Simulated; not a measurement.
Initial-state core-level shifts of the seaborgium ion Sg3+ when its valence configuration changes from [Rn] 5f14 6d3. All-electron calculation, scalar-relativistic Kohn-Sham, BLYP, spin-polarised, spherical densities, finite nucleus; open shells are filled with parallel spins first (spin-orbit coupling, left out, can overturn this in heavy ions); Fermi nuclear charge, rms radius 5.97 fm (estimated from 0.836 A^(1/3) + 0.57 fm). Program: a radial shooting solver on a logarithmic mesh with Libxc functionals. Shifts are changes of the shell-averaged eigenvalues in eV (positive: less bound); the change of the density at the nucleus, which sets a Mossbauer isomer shift, is in e/bohr^3, on a base of 2.342e+07.

valence,3s,4p,4f,6s,density at nucleus
5f12 6d3 7s2,-21.615,-21.143,-21.280,-13.520,+3338
5f13 6d3 7s1,-10.496,-10.287,-10.352,-6.661,+1598
5f13 6d4,-8.183,-7.998,-8.064,-4.418,+379
5f12 6d3 7p2,-25.181,-24.714,-24.849,-16.975,+860
5f11 6d3 7s1 7p2,-36.632,-35.842,-36.056,-23.716,+2767
5f12 6d5,-16.580,-16.169,-16.309,-8.716,+775
5f14 6d1 7p2,-8.172,-8.135,-8.130,-7.994,+72
5f12 6d2.5 7s2 7p0.5,-23.830,-23.340,-23.475,-15.628,+3448
5f14 6d2.5 7s0.5,-1.090,-1.081,-1.080,-1.075,+564

Timing: 10 timed runs behind this needed 0.34 to 0.37 s of wall time each (median 0.35 s), on one thread (processor not recorded).
